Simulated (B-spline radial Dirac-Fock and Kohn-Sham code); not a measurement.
How the binding energies of No³¹⁺ add up

System: No³¹⁺, 1s2 2s2 2p6 3s2 3p6 3d10 4s2 4p6 4d10 4f14 5s2 5p6 5d3; nuclear rms radius 5.8989 fm (A = 259).

These are calculated numbers from a radial atomic solver; the model is Dirac-Fock energy differences between relaxed states, corrected for Breit and QED terms. No correlation. Energies are counted from the vacuum level.

All terms are in eV, carry their sign (relaxation lowers the binding energy) and add up to the binding energy; ⟨r⟩ is the mean radius of the orbital in the initial state.

```tsv
subshell	−ε (Koopmans)	relaxation	Gaunt	retardation	self-energy	vacuum polarisation	binding energy	⟨r⟩ (bohr)
K (1s)	151321.2	-99.93	-769.35	75.19	-527.35	155.25	150155.0	0.012
L1 (2s)	30397.6	-53.54	-99.84	8.17	-93.12	27.00	30186.3	0.048
L2 (2p1/2)	29432.8	-60.25	-165.91	14.12	-13.66	4.68	29211.8	0.038
L3 (2p3/2)	22940.4	-51.72	-98.56	24.92	-8.68	-0.74	22805.6	0.050
M1 (3s)	8688.2	-25.26	-21.21	1.88	-21.91	6.45	8628.1	0.125
M2 (3p1/2)	8245.6	-27.10	-34.43	2.35	-3.82	1.25	8183.9	0.117
M3 (3p3/2)	6693.4	-22.70	-20.03	5.31	-2.43	-0.24	6653.3	0.137
M4 (3d3/2)	6014.3	-26.60	-15.39	1.60	1.24	-0.27	5974.9	0.118
M5 (3d5/2)	5722.7	-25.23	-11.03	1.74	0.53	-0.25	5688.4	0.124
N1 (4s)	3033.9	-7.36	-5.63	0.53	-6.13	1.82	3017.2	0.269
N2 (4p1/2)	2825.9	-7.65	-9.00	0.61	-0.96	0.34	2809.3	0.265
N3 (4p3/2)	2390.6	-5.80	-4.88	1.42	-0.60	-0.08	2380.7	0.302
N4 (4d3/2)	2064.8	-6.33	-3.20	0.31	0.39	-0.09	2055.9	0.295
N5 (4d5/2)	1987.4	-5.82	-2.10	0.36	0.20	-0.08	1979.9	0.306
N6 (4f5/2)	1562.1	-6.91	-0.66	-0.03	0.38	-0.07	1554.8	0.286
N7 (4f7/2)	1540.3	-6.63	-0.13	-0.02	0.29	-0.07	1533.8	0.291
O1 (5s)	1340.2	-1.06	-1.78	0.17	-1.88	0.56	1336.2	0.523
O2 (5p1/2)	1243.5	-1.09	-2.69	0.18	-0.28	0.10	1239.7	0.531
O3 (5p3/2)	1109.9	-0.78	-1.49	0.46	-0.17	-0.03	1107.9	0.590
O4,5 (5d)	958.5	-0.67	-0.71	0.12	0.09	-0.03	957.3	0.628
```

For the deepest level, K (1s), the Breit terms make up -0.462 % of the binding energy, QED -0.248 % and orbital relaxation -0.067 %.

Spin-orbit splittings: 2p 6406.2 eV, 3p 1530.6 eV, 3d 286.4 eV, 4p 428.6 eV, 4d 75.93 eV, 4f 21.02 eV, 5p 131.8 eV.

Going to the tabulated ground configuration of the next ion removes an electron from O4,5 (5d), computed at 957.3 eV. NIST lists 969 ± 4 eV as the ionisation energy of this species (theoretical), +11.70 eV from the computed value. Where a p, d or f shell is open in either ion the computed value averages over both j values and all terms, while the table refers to the lowest levels; that difference holds spin-orbit splitting (largest in heavy or highly charged ions), term energies where several electrons share open shells, and correlation, and it can reach 10 % or more.
